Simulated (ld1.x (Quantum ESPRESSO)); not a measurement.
# Plane-wave convergence, PAW potential for Am

```json
{
 "Element": "americium",
 "Generator": "ld1.x (Quantum ESPRESSO) 7.5",
 "Type": "PAW",
 "Functional": "BP86",
 "Relativity": "scalar-relativistic",
 "Frozen core": "[Xe] 4f14 5d10",
 "Valence charge": "17",
 "Reference configuration": "5f7 6s2 6p6 6d0 7s1 7p0 (charge +1)",
 "Partial waves": "6s (bound): rcut 1.75, rcutus 1.80 bohr; 7s (bound): rcut 1.75, rcutus 1.80 bohr; 6p (bound): rcut 2.25, rcutus 2.95 bohr; 7p (bound, empty): rcut 2.25, rcutus 2.95 bohr; 6d (bound, empty): rcut 3.70, rcutus 4.10 bohr; 6d channel at 0.1 Ry: rcut 3.70, rcutus 4.10 bohr; 5f (bound): rcut 1.20, rcutus 1.70 bohr; 5f channel at 0.45 Ry: rcut 1.20, rcutus 1.70 bohr",
 "Local potential": "all-electron potential smoothed inside 3.30 bohr (lloc = -1)",
 "Core correction": "Bessel-smoothed model core inside 1.20 bohr",
 "Augmentation charge": "BG, radius 0.95 bohr"
}
```

The pseudo-atom Hamiltonian at the reference potential is diagonalised in spherical Bessel functions j_l(qr) that vanish at 20 bohr, with q² up to the cutoff. All-electron valence levels (Ry): 6s -4.2123, 7s -0.6783, 6p -2.1557, 7p -0.3800, 6d -0.5072, 5f -0.6570.

How do the lowest levels (Ry) of each channel move with the cutoff, and are there ghosts?

```csv
cutoff (Ry),s #1,s #2,p #1,p #2,p #3,d #1,d #2,f #1,Σ f·Δε (mRy)
8,-4.1405,-0.6743,-2.1529,-0.3505,-0.1221,-0.5072,-0.1410,-0.0830,4183.4
15,-4.2103,-0.6782,-2.1556,-0.3794,-0.1314,-0.5072,-0.1412,-0.0871,3994.7
21,-4.2122,-0.6782,-2.1557,-0.3798,-0.1315,-0.5072,-0.1412,-0.1381,3633.1
35,-4.2123,-0.6783,-2.1557,-0.3800,-0.1316,-0.5072,-0.1412,-0.6152,293.5
45,-4.2123,-0.6783,-2.1557,-0.3800,-0.1316,-0.5072,-0.1412,-0.6544,18.6
60,-4.2124,-0.6783,-2.1557,-0.3800,-0.1316,-0.5072,-0.1412,-0.6559,8.1
80,-4.2124,-0.6783,-2.1557,-0.3800,-0.1316,-0.5072,-0.1412,-0.6569,1.1
110,-4.2124,-0.6783,-2.1557,-0.3800,-0.1316,-0.5072,-0.1412,-0.6570,0.3
400,-4.2124,-0.6783,-2.1557,-0.3800,-0.1316,-0.5072,-0.1412,-0.6571,0.0
```

Result: no extra level below or beside the all-electron valence levels (s, p, d, f tested); 10 mRy is reached at 50 Ry and 1 mRy at 90 Ry.

Test run stopped at test 3 of 7 (negative rho).

Run time: the run behind this took 2.8 s (wall time) on one thread (processor not recorded).
